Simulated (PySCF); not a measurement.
System: 2,2-difluorooxete, C3H2F2O (charge 0, singlet). 
Structure (B3LYP-D3(BJ)/def2-TZVP (unnamed code) minimum search):
```xyz
8

F     -1.2427     0.4578    -0.8436
C     -0.3406     0.0812     0.0691
F     -1.0124    -0.2870     1.1654
C      0.9102     0.9143     0.2346
C      1.5609    -0.1447    -0.2326
O      0.4777    -1.0108    -0.4295
H      1.1268     1.9077     0.5781
H      2.5640    -0.4637    -0.4658
```
Charge 0, spin multiplicity 1.

Dispersion corrections to the total energy (kcal/mol) from the dftd3 and dftd4 libraries through PySCF: D3(BJ) without and D4 with the three-body term, each with the damping fitted for the functional named.

```
functional  D3(BJ)      D4
----------  ------  ------
r2SCAN       -0.79   -0.79
BLYP           [?]   -7.63
HF          -27.49  -13.48
revPBE       -8.11  -12.18
PBE          -3.04   -3.30
LC-wPBE        [?]   -3.64
CAM-B3LYP      [?]   -2.69
```

**Question.** What belongs in the gaps?

**Answer.** 
- BLYP, D3(BJ): -6.46
- LC-wPBE, D3(BJ): -2.70
- CAM-B3LYP, D3(BJ): -2.18
